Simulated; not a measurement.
One start relaxed at several levels (unnamed code in def2-TZVP with def2 ECPs; correlated levels with the program's default frozen cores; the program runs unrestricted): [AuCl]+, multiplicity 4.

```xyz
2

Au    -0.6709    -0.5873    -0.6512
Cl     0.6709     0.5873     0.6512
```
Charge +1, spin multiplicity 4.

CCSD(T) started from a stationary point reached with PBE0/def2-TZVP with def2 ECPs. Bonds are judged by distance (1.2 times the sum of covalent radii, 1.32 for bridging hydrogen, 1.5 where pieces are held stiffly; atoms across a flat four-ring of two O, N, S or halogen bridges, and doubly bridged s-block atoms, are not joined).

The multiplicity alone is fixed; the levels may sit in different spatial states.

```
level          first stationary point  lowering from it (kcal/mol)  final structure  point group  Au–Cl bonds (Å)  lowest mode (cm⁻¹)  rough cost (core-s, shared machine)
------------  -----------------------  ---------------------------  ---------------  -----------  ---------------  ------------------  -----------------------------------
PBE                           minimum                          0.0       same bonds          C∞v            2.446                 211                                   80
r2SCAN                        minimum                          0.0       same bonds          C∞v            2.427                 214                                  200
B3LYP (VWN5)                  minimum                          0.0       same bonds          C∞v            2.537                 172                                   70
PBE0                          minimum                          0.0       same bonds          C∞v            2.475                 191                                   70
CCSD(T)       not tested (no Hessian)                          0.0       same bonds          C∞v            2.485                   -      1000 (from a pre-relaxed start)
```

Spin–orbit coupling is left out, which matters for heavy atoms.
PBE: At this level the state lies 60.4 kcal/mol above the end found at multiplicity 2.
PBE, B3LYP (VWN5): At the end point <S²> = 3.75.
r2SCAN: At this level the state lies 59.5 kcal/mol above the end found at multiplicity 2.
r2SCAN, PBE0: At the end point <S²> = 3.76.
B3LYP (VWN5): At this level the state lies 59.8 kcal/mol above the end found at multiplicity 2.
PBE0: At this level the state lies 62.0 kcal/mol above the end found at multiplicity 2.
CCSD(T): At this level the state lies 61.1 kcal/mol above the end found at multiplicity 2.
CCSD(T): At the end point <S²> of the reference = 3.77.
CCSD(T): Frozen orbitals beyond the core potentials: 5.
